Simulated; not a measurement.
All-electron atom: Lr+ in [Rn] 5f14 7s2.

All-electron calculation, scalar-relativistic Kohn-Sham, PBE, spin-unpolarised, spherical densities, finite nucleus; Fermi nuclear charge, rms radius 5.95 fm (estimated from 0.836 A^(1/3) + 0.57 fm). Program: a radial shooting solver on a logarithmic mesh with Libxc functionals.

Energy parts (eV):
part                       energy
total                 -1020204.86
kinetic                1268165.81
electron-nucleus      -2645016.18
Hartree                 372476.78
exchange-correlation    -15831.28

Orbitals (lengths in bohr, moments of r in powers of bohr; <r^-3> diverges for s and p1/2):
| orbital | occ. | eigenvalue (eV) | <r^4> | <r^-3> |
|---|---|---|---|---|
| 1s | 2 | -153755.8 | 1.044e-07 | - |
| 2s | 2 | -30091.69 | 0.00001344 | - |
| 2p | 6 | -23837.95 | 0.00001403 | 78120 |
| 3s | 2 | -7867.115 | 0.0004733 | - |
| 3p | 6 | -6173.816 | 0.0006258 | 19830 |
| 3d | 10 | -4955.495 | 0.0004930 | 1956 |
| 4s | 2 | -2136.010 | 0.009060 | - |
| 4p | 6 | -1585.680 | 0.01350 | 5529 |
| 4d | 10 | -1121.271 | 0.01650 | 507.7 |
| 4f | 14 | -660.8123 | 0.01619 | 117.9 |
| 5s | 2 | -505.4673 | 0.1430 | - |
| 5p | 6 | -327.4029 | 0.2481 | 1463 |
| 5d | 10 | -166.0903 | 0.4690 | 113.8 |
| 5f | 14 | -19.7763 | 3.037 | 14.74 |
| 6s | 2 | -78.6624 | 3.407 | - |
| 6p | 6 | -37.7791 | 9.871 | 217.8 |
| 6d | 0 | -8.0461 | 131.2 | 5.828 |
| 7s | 2 | -11.4414 | 194.2 | - |
| 7p | 0 | -5.9584 | 777.1 | 18.59 |

The highest occupied level is 7s at -11.441 eV. The density falls to 0.001 e/bohr^3 at r = 4.56 bohr. Summed over all electrons, <r^2> = 70.01 bohr^2, which gives a Langevin (diamagnetic) susceptibility term of -55.4 x 10^-6 cm^3/mol. The electron density at the nucleus is 1.782e+07 e/bohr^3 (large components only).

Cost: the calculation behind this took 8.1 s on one thread (processor not recorded).
